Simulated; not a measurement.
Results of a calculation; reference values are marked as such.
The cobalt ion Co+, configuration [Ar] 3d8. Level of theory: non-relativistic Kohn-Sham, r2SCAN, spin-polarised, spherical densities, point nucleus; open shells are filled with parallel spins first; meta-GGA in the generalised Kohn-Sham scheme (a radial shooting solver on a logarithmic mesh with Libxc functionals).

Radial electron density D(r) = 4 pi r^2 rho(r):

```
   r/bohr * D(r) (the largest magnitude, 35.8, reaches the edge; | marks zero)
 0.005016 |    *
 0.006428 |       *
 0.008237 |          *
  0.01056 |               *
  0.01353 |                      *
  0.01733 |                              *
  0.02221 |                                      *
  0.02869 |                                             *
  0.03677 |                                                 *
  0.04712 |                                                *
  0.06038 |                                           *
  0.07737 |                                       *
  0.09915 |                                       *
   0.1271 |                                              *
   0.1628 |                                                      *
   0.2086 |                                                     *
   0.2674 |                                        *
   0.3426 |                          *
   0.4391 |                     *
   0.5626 |                          *
    0.721 |                           *
   0.9239 |                     *
    1.184 |            *
    1.517 |     *
    1.944 | *
    2.491 |*
    3.193 *
    4.091 *
```

D(r) has 3 maxima, at r = 0.0398, 0.181, 0.666 bohr, and minima at 0.0865, 0.422 bohr, inside which lie 2.12, 10.75 electrons.

Run time: the run behind this took 0.14 s of wall time on one thread (processor not recorded).
